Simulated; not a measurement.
All-electron atom: Rg in [Rn] 5f14 6d10 7s1 (a chosen configuration; the ground configuration is not known). Method: non-relativistic Kohn-Sham, r2SCAN, spin-polarised, spherical densities, point nucleus; open shells are filled with parallel spins first (spin-orbit coupling, left out, can overturn this in heavy ions); meta-GGA in the generalised Kohn-Sham scheme; relativity is left out, which matters for an element this heavy; computed with a radial shooting solver on a logarithmic mesh with Libxc functionals.

Unscreened Slater integrals over Kohn-Sham orbitals (eV). They are taken over the spin-up orbitals.

| integral | value |
|---|---|
| F0(7s,7s) | 6.7375 |
| F0(7s,6d) | 8.2649 |
| G2(7s,6d) | 1.3696 |
| F0(7s,6p) | 8.5415 |
| G1(7s,6p) | 0.40833 |
| F0(7s,6s) | 8.5956 |
| G0(7s,6s) | 0.25269 |
| F0(6d,6d) | 13.868 |
| F2(6d,6d) | 7.2531 |
| F4(6d,6d) | 4.8203 |
| F0(6d,6p) | 15.755 |
| F2(6d,6p) | 7.9693 |
| G1(6d,6p) | 9.5910 |
| G3(6d,6p) | 5.9915 |
| F0(6d,6s) | 16.181 |
| G2(6d,6s) | 6.8264 |
| F0(6p,6p) | 18.753 |
| F2(6p,6p) | 10.292 |
| F0(6p,6s) | 19.530 |
| G1(6p,6s) | 13.592 |
| F0(6s,6s) | 20.438 |

The run behind this took 0.37 s on one thread (processor not recorded).
